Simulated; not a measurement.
C2H8ClNSi (`C[SiH](Cl)CN`) at its PBE0-D4/def2-TZVP geometry, where that method's forces vanish. Total charge 0; spin multiplicity 1.

```xyz
13

C     0.5202    1.9668    0.4949
Si    0.2112    0.1512    0.7495
Cl   -1.5132   -0.0778    1.8809
C    -0.0753   -0.7451   -0.8698
N    -0.4203   -2.1397   -0.6426
H     0.6495    2.4744    1.4530
H     1.4286    2.1176   -0.0953
H    -0.3146    2.4355   -0.0307
H     1.3048   -0.4837    1.5243
H    -0.8053   -0.1718   -1.4657
H     0.8755   -0.6946   -1.4164
H    -0.6099   -2.6192   -1.5130
H    -1.2511   -2.2136   -0.0690
```

Problem. What forces (eV/Å) does r2SCAN-D4/def2-TZVPP give on these atoms? (Best estimate.)

Solution. Computed: 
```
C1   0.009 -0.016 -0.003
Si2  0.044  0.007  0.013
Cl3 -0.052 -0.012  0.032
C4   0.068  0.214 -0.011
N5   0.020 -0.228  0.076
H6   0.000  0.003 -0.028
H7  -0.019  0.014  0.012
H8   0.021  0.000  0.010
H9  -0.009  0.007 -0.019
H10 -0.010  0.026 -0.028
H11 -0.010 -0.005 -0.019
H12 -0.028 -0.011 -0.024
H13 -0.033  0.001 -0.011
```

Wall-clock times of runs on this molecule (13 atoms): PBE0-D4/def2-TZVPP single point, 3.3 s; r2SCAN-D4/def2-TZVPP single point, 5 s; PBE0-D4/def2-TZVP relaxation, 26 s. They ran on 4 threads of Arm Neoverse V2. The hosts were shared with other jobs. The program was a development build.
